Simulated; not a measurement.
Molecular dynamics of CH7FOSi2

Input file:

```yaml
crystal:
  periodic: [false, false, false]
  atoms:
    - { symbol: O, position_ang: [-2.45657, -0.724431, 1.497191] }
    - { symbol: Si, position_ang: [-1.536183, -0.125494, 0.171206] }
    - { symbol: Si, position_ang: [0.709298, -0.191384, 0.467809] }
    - { symbol: C, position_ang: [1.651052, 0.284582, -1.129755] }
    - { symbol: F, position_ang: [1.338739, 1.567857, -1.623054] }
    - { symbol: H, position_ang: [-2.261129, -0.058337, 2.240503] }
    - { symbol: H, position_ang: [-1.912898, -0.972854, -0.935465] }
    - { symbol: H, position_ang: [-1.931092, 1.233394, -0.153696] }
    - { symbol: H, position_ang: [1.159852, -1.517219, 0.82488] }
    - { symbol: H, position_ang: [1.130543, 0.700785, 1.523627] }
    - { symbol: H, position_ang: [1.44049, -0.473843, -1.91716] }
    - { symbol: H, position_ang: [2.744898, 0.221645, -0.932186] }
magnetization:
  spin_polarized: true
basis:
  gaussian: { orbitals: STO-3G }
hamiltonian:
  xc: r2scanh
  dispersion: d4
md:
  timestep: 0.5
  n_steps: 110
  ensemble: nve
  temperature: 3000.0
  initial_velocities: maxwell_boltzmann
  seed: 665546
```

Launched with:

```bash
$ dft run input.yaml --threads 1 --pin off --max-ram 2048MiB --backend cpu --events-out ev --progress --plain --runs-dir out
```

It starts from a relaxed structure.

Output, in part (step lines, the closing report, with atoms numbered from 0):

```
md step     0: t =     0.00 fs  T =  3000.0 K  F+E_penalty+E_count = -21403.75975356 eV  E_kin = 3.877800 eV  conserved = -21399.88195359 eV  (24 SCF iters)
[... lines left out ...]
Total energy: -21402.25806959 eV, -786.5184770860 hartree
Atom 0 at    -2.522818    -0.621222     1.592559 Å, force     0.520974    -0.271205    -0.392517 eV/Å
Atom 1 at    -1.550294    -0.365865     0.168345 Å, force    -0.956575     2.612192     1.780699 eV/Å
Atom 2 at     0.662981    -0.107030     0.462125 Å, force    -1.657557     1.543862    -3.381378 eV/Å
Atom 3 at     1.437901     0.313613    -1.306680 Å, force    -1.811440     0.568648    -0.197893 eV/Å
Atom 4 at     1.729322     1.678870    -1.530310 Å, force     1.019204    -0.250841     0.297883 eV/Å
Atom 5 at    -2.610588     0.266031     2.038357 Å, force     0.107652     1.011023     0.588761 eV/Å
Atom 6 at    -2.131344    -1.458126    -0.371701 Å, force    -0.391133    -2.432980    -2.439889 eV/Å
Atom 7 at    -1.992614     0.926261    -0.505757 Å, force     0.504045    -1.406399     0.471212 eV/Å
Atom 8 at     1.597253    -0.985441     0.777660 Å, force     2.178317    -3.249805     1.878802 eV/Å
Atom 9 at     0.590525     0.916588     1.391540 Å, force     0.662828     1.539322     1.048332 eV/Å
Atom 10 at     0.561935     0.167564    -2.001427 Å, force     0.652138    -0.859113    -0.060597 eV/Å
Atom 11 at     2.268904    -0.428760    -1.593585 Å, force    -0.828454     1.195297     0.406586 eV/Å
Dipole moment:     0.080909     0.011357     0.042733 e Å
```

The steps, from the saved trajectory:

```json
{"time (fs)": "0", "T (K)": "3000", "potential energy less start (eV)": "0.000", "conserved less start (meV/atom)": "0.00"}
{"time (fs)": "1.5", "T (K)": "2185", "potential energy less start (eV)": "1.067", "conserved less start (meV/atom)": "1.15"}
{"time (fs)": "3", "T (K)": "1552", "potential energy less start (eV)": "1.900", "conserved less start (meV/atom)": "2.36"}
{"time (fs)": "4.5", "T (K)": "2107", "potential energy less start (eV)": "1.157", "conserved less start (meV/atom)": "0.22"}
{"time (fs)": "6", "T (K)": "1747", "potential energy less start (eV)": "1.633", "conserved less start (meV/atom)": "1.08"}
{"time (fs)": "7.5", "T (K)": "918", "potential energy less start (eV)": "2.714", "conserved less start (meV/atom)": "1.83"}
{"time (fs)": "9", "T (K)": "528", "potential energy less start (eV)": "3.219", "conserved less start (meV/atom)": "2.03"}
{"time (fs)": "10.5", "T (K)": "862", "potential energy less start (eV)": "2.785", "conserved less start (meV/atom)": "1.84"}
{"time (fs)": "12", "T (K)": "1641", "potential energy less start (eV)": "1.770", "conserved less start (meV/atom)": "1.11"}
{"time (fs)": "13.5", "T (K)": "1996", "potential energy less start (eV)": "1.302", "conserved less start (meV/atom)": "0.33"}
{"time (fs)": "15", "T (K)": "1408", "potential energy less start (eV)": "2.081", "conserved less start (meV/atom)": "1.90"}
{"time (fs)": "16.5", "T (K)": "1634", "potential energy less start (eV)": "1.785", "conserved less start (meV/atom)": "1.57"}
{"time (fs)": "18", "T (K)": "2359", "potential energy less start (eV)": "0.831", "conserved less start (meV/atom)": "0.18"}
{"time (fs)": "19.5", "T (K)": "1959", "potential energy less start (eV)": "1.360", "conserved less start (meV/atom)": "1.22"}
{"time (fs)": "21", "T (K)": "1252", "potential energy less start (eV)": "2.281", "conserved less start (meV/atom)": "1.75"}
{"time (fs)": "22.5", "T (K)": "936", "potential energy less start (eV)": "2.691", "conserved less start (meV/atom)": "1.96"}
{"time (fs)": "24", "T (K)": "1247", "potential energy less start (eV)": "2.285", "conserved less start (meV/atom)": "1.63"}
{"time (fs)": "25.5", "T (K)": "1777", "potential energy less start (eV)": "1.591", "conserved less start (meV/atom)": "0.84"}
{"time (fs)": "27", "T (K)": "1680", "potential energy less start (eV)": "1.714", "conserved less start (meV/atom)": "0.58"}
{"time (fs)": "28.5", "T (K)": "921", "potential energy less start (eV)": "2.709", "conserved less start (meV/atom)": "1.80"}
{"time (fs)": "30", "T (K)": "1072", "potential energy less start (eV)": "2.512", "conserved less start (meV/atom)": "1.59"}
{"time (fs)": "31.5", "T (K)": "1793", "potential energy less start (eV)": "1.563", "conserved less start (meV/atom)": "0.23"}
{"time (fs)": "33", "T (K)": "1493", "potential energy less start (eV)": "1.965", "conserved less start (meV/atom)": "1.34"}
{"time (fs)": "34.5", "T (K)": "1032", "potential energy less start (eV)": "2.566", "conserved less start (meV/atom)": "1.86"}
{"time (fs)": "36", "T (K)": "1066", "potential energy less start (eV)": "2.522", "conserved less start (meV/atom)": "1.82"}
{"time (fs)": "37.5", "T (K)": "1550", "potential energy less start (eV)": "1.891", "conserved less start (meV/atom)": "1.40"}
{"time (fs)": "39", "T (K)": "2010", "potential energy less start (eV)": "1.292", "conserved less start (meV/atom)": "1.04"}
{"time (fs)": "40.5", "T (K)": "2122", "potential energy less start (eV)": "1.148", "conserved less start (meV/atom)": "1.09"}
{"time (fs)": "42", "T (K)": "1913", "potential energy less start (eV)": "1.416", "conserved less start (meV/atom)": "0.95"}
{"time (fs)": "43.5", "T (K)": "1699", "potential energy less start (eV)": "1.704", "conserved less start (meV/atom)": "1.83"}
{"time (fs)": "45", "T (K)": "1937", "potential energy less start (eV)": "1.380", "conserved less start (meV/atom)": "0.53"}
{"time (fs)": "46.5", "T (K)": "1495", "potential energy less start (eV)": "1.962", "conserved less start (meV/atom)": "1.38"}
{"time (fs)": "48", "T (K)": "960", "potential energy less start (eV)": "2.660", "conserved less start (meV/atom)": "1.91"}
{"time (fs)": "49.5", "T (K)": "954", "potential energy less start (eV)": "2.665", "conserved less start (meV/atom)": "1.74"}
{"time (fs)": "51", "T (K)": "1293", "potential energy less start (eV)": "2.223", "conserved less start (meV/atom)": "1.30"}
{"time (fs)": "52.5", "T (K)": "1539", "potential energy less start (eV)": "1.905", "conserved less start (meV/atom)": "1.42"}
{"time (fs)": "54", "T (K)": "1793", "potential energy less start (eV)": "1.573", "conserved less start (meV/atom)": "1.08"}
```

The run went to its last step. The conserved energy stayed within 2.9 meV per atom of its start (net change 0.55 meV per atom), so the integration is sound. Over the second half the temperature averaged 0.50 of the 3000 K drawn at the start: a run that starts near a minimum puts about half its kinetic energy into the potential. A run of 0.055 ps of so small a system gives no equilibrium averages. Limits of this set-up: minimal basis.

The same pairs are bonded in the first frame and the last. Pairs count as bonded within 1.25 times the sum of covalent radii (0.12 Å more for H–H).

Last frame:

```xyz
12
Properties=species:S:1:pos:R:3
O -2.523 -0.621 1.593
Si -1.550 -0.366 0.168
Si 0.663 -0.107 0.462
C 1.438 0.314 -1.307
F 1.729 1.679 -1.530
H -2.611 0.266 2.038
H -2.131 -1.458 -0.372
H -1.993 0.926 -0.506
H 1.597 -0.985 0.778
H 0.591 0.917 1.391
H 0.562 0.168 -2.001
H 2.269 -0.429 -1.594
```

The run took 13 min on 1 thread of Arm Neoverse V1, with other jobs on the host, peak memory 0.21 GiB.
